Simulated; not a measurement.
All-electron atom: I in [Kr] 4d10 5s2 5p5 (the NIST ground configuration).

Method: scalar-relativistic Kohn-Sham, exchange-only B88, spin-polarised, spherical densities, finite nucleus; open shells are filled with parallel spins first (spin-orbit coupling, left out, can overturn this in heavy ions); Fermi nuclear charge, rms radius 4.75 fm; computed with a radial shooting solver on a logarithmic mesh with Libxc functionals.

Energy parts (hartree):
| part | energy |
|---|---|
| total | -7114.14436 |
| kinetic | 7469.58606 |
| electron-nucleus | -17217.57000 |
| Hartree | 2812.78901 |
| exchange | -178.94944 |

Orbitals (lengths in bohr, moments of r in powers of bohr):
orbital  occ.  eigenvalue (hartree)     <r^2>   <1/r>
1s up       1             -1212.221  0.001005   56.83
1s down     1             -1212.220  0.001005   56.83
2s up       1             -187.2594   0.01619   13.02
2s down     1             -187.2589   0.01619   13.02
2p up       3             -168.0891   0.01282   12.46
2p down     3             -168.0882   0.01282   12.46
3s up       1             -37.75084    0.1128   4.667
3s down     1             -37.74984    0.1128   4.667
3p up       3             -31.53853    0.1130   4.437
3p down     3             -31.53740    0.1130   4.437
3d up       5             -22.22833   0.09859   4.200
3d down     5             -22.22727   0.09859   4.200
4s up       1              -6.59066    0.6187   1.887
4s down     1              -6.58823    0.6186   1.887
4p up       3              -4.64361    0.7154   1.727
4p down     3              -4.64101    0.7149   1.728
4d up       5              -1.80679    0.9990   1.439
4d down     5              -1.80238    0.9943   1.441
5s up       1              -0.61805     4.398  0.6625
5s down     1              -0.59082     4.395  0.6649
5p up       3              -0.24018     7.201  0.5203
5p down     2              -0.21276     7.430  0.5162

The highest occupied level is 5p down at -5.790 eV. Spin moment in Bohr magnetons: 1. The electron density at the nucleus is 2.571e+05 e/bohr^3 (large components only). The spin density at the nucleus is -0.9190 e/bohr^3 (1s -0.1321, 2s 0.0383, 3s 0.0208, 4s 0.0723, 5s -0.9183). Summed over all electrons, <r^2> = 62.75 bohr^2, which gives a Langevin (diamagnetic) susceptibility term of -49.7 x 10^-6 cm^3/mol. The density falls to 0.001 e/bohr^3 at r = 4.56 bohr. For comparison, the ionisation energy in NIST's Atomic Spectra Database is 10.451 eV (measured). In exact Kohn-Sham theory the highest level is minus the ionisation energy, but local and semilocal functionals leave it too shallow, through self-interaction and a potential that decays too fast; potentials with the right tail come closer.

Run time: the run behind this took 0.25 s of wall time on one thread (processor not recorded).
